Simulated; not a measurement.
Values are calculated unless marked as measured or tabulated.
The fermium ion Fm58+, configuration [Kr] 4d6 (the NIST ground configuration).

Level of theory: Dirac Kohn-Sham, BLYP, spin-unpolarised, spherical densities, finite nucleus; open shells fill j = l - 1/2 first; Fermi nuclear charge, rms radius 5.89 fm (estimated from 0.836 A^(1/3) + 0.57 fm) (a radial shooting solver on a logarithmic mesh with Libxc functionals).

Energy parts (eV):
total: -878208.93
kinetic: 1149785.37
electron-nucleus: -2183030.92
Hartree: 166686.48
exchange-correlation: -11649.86

Orbitals (lengths in bohr, moments of r in powers of bohr):
orbital	occ.	eigenvalue (eV)	<r^4>	<1/r>	<r>	<r^2>	small-component weight
1s1/2	2	-145369.9	1.242e-07	143.4	0.01201	0.0002052	1.55e-01
2s1/2	2	-30644.42	0.00001605	37.04	0.04946	0.002974	3.72e-02
2p1/2	2	-29788.33	8.882e-06	37.11	0.03949	0.002002	3.75e-02
2p3/2	4	-23937.22	0.00001959	25.13	0.05085	0.003155	3.05e-02
3s1/2	2	-10234.20	0.0005461	13.47	0.1282	0.01898	1.32e-02
3p1/2	2	-9843.493	0.0004522	13.40	0.1197	0.01684	1.32e-02
3p3/2	4	-8433.338	0.0007842	10.23	0.1391	0.02249	1.12e-02
3d3/2	4	-7832.271	0.0004787	10.10	0.1192	0.01663	1.10e-02
3d5/2	6	-7559.311	0.0005560	9.523	0.1248	0.01809	1.05e-02
4s1/2	2	-4691.225	0.008210	6.271	0.2604	0.07661	5.76e-03
4p1/2	2	-4513.405	0.007851	6.193	0.2552	0.07420	5.68e-03
4p3/2	4	-4049.982	0.01188	5.093	0.2845	0.09184	5.01e-03
4d3/2	4	-3780.600	0.01048	4.968	0.2715	0.08458	4.82e-03
4d5/2	2	-3690.356	0.01162	4.763	0.2792	0.08925	4.67e-03
5s1/2	0	-2671.549	0.06992	3.504	0.4511	0.2280	3.04e-03
5p1/2	0	-2585.252	0.07077	3.455	0.4504	0.2283	2.99e-03
5p3/2	0	-2387.824	0.09851	2.969	0.4905	0.2704	2.70e-03

The highest occupied level is 4d5/2 at -3690.4 eV. The density falls to 0.001 e/bohr^3 at r = 0.78 bohr.

The run behind this needed 0.1 s (wall time) on one thread (processor not recorded).
